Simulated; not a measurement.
Ionisation ladder of protactinium, from Pa I to Pa V. Each ion is in the ground configuration listed by NIST, and IE = E(next ion) - E(this ion). Method: Dirac Kohn-Sham, PBEsol, spin-unpolarised, spherical densities, finite nucleus; open shells fill j = l - 1/2 first; Fermi nuclear charge, rms radius 5.6995 fm; computed with a radial shooting solver on a logarithmic mesh with Libxc functionals.

species,configuration,E (hartree),"IE, Delta-SCF (eV)",-e(HOMO) (eV),HOMO,"IE, NIST (eV)",kind,error (eV)
Pa I,[Rn] 5f2 6d1 7s2,-27279.6885,5.671,2.413,5f5/2,5.9,semi-emp.,-0.219
Pa II,[Rn] 5f2 7s2,-27279.4801,12.614,9.717,5f5/2,11.9,semi-emp.,+0.714
Pa III,[Rn] 5f2 6d1,-27279.0166,18.175,14.232,6d3/2,18.6,semi-emp.,-0.425
Pa IV,[Rn] 5f2,-27278.3486,31.201,24.435,5f5/2,30.9,semi-emp.,+0.301
Pa V,[Rn] 5f1,-27277.2020,45.687,38.219,5f5/2,44.3,theory,+1.387

Reference values: NIST Atomic Spectra Database (exp. = measured, semi-emp. = semi-empirical, theory = theoretical value adopted there). Errors are taken from the NIST values before rounding. The ionisation energy per charge of the ion left behind rises most, in proportion, at Pa IV ([Rn] 5f2), from 6.058 to 7.800 eV. Against the entries that are not theoretical the mean signed error is +0.2 % and the largest +6.0 %. Spin polarisation and multiplet splitting are left out, so open shells lie too high by an amount that depends on their filling.

Beside tabulated values, note that spin-unpolarised runs miss the spin-polarisation part of the exchange energy of open shells.

Timing: 6 timed runs behind this needed 0.21 to 5.4 s of wall time each (median 0.26 s), on one thread (processor not recorded).
